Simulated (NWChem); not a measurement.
Molecule: BH₂OCl₂F; SMILES of its parts ClB(F)Cl.O

```xyz
7

B      0.2230     0.0397     0.1830
F      1.1126     0.0326     1.2024
Cl    -0.6757     1.5758    -0.0458
Cl    -0.7559    -1.4971     0.0304
O      1.2441    -0.0979    -1.1475
H      1.1021    -1.0004    -1.4812
H      2.1541    -0.0462    -0.8132
```
Atoms are numbered in this order, from 1.

STO-3G and 3-21G are far too small for this property and stand as cheap habits. Geometry: optimised at PBE0/def2-SVP.

Q: List the 4 lowest vertical singlet excitations from Hartree-Fock/3-21G, CIS (NWChem).

A: 
```tsv
state	energy (eV)	oscillator strength	leading excitation (squared amplitude)
S1	11.10	0.063	HOMO → LUMO+1 (0.27)
S2	11.31	0.001	HOMO−1 → LUMO+2 (0.31)
S3	11.62	0.009	HOMO → LUMO (0.48)
S4	11.74	0.059	HOMO−3 → LUMO (0.32)
```
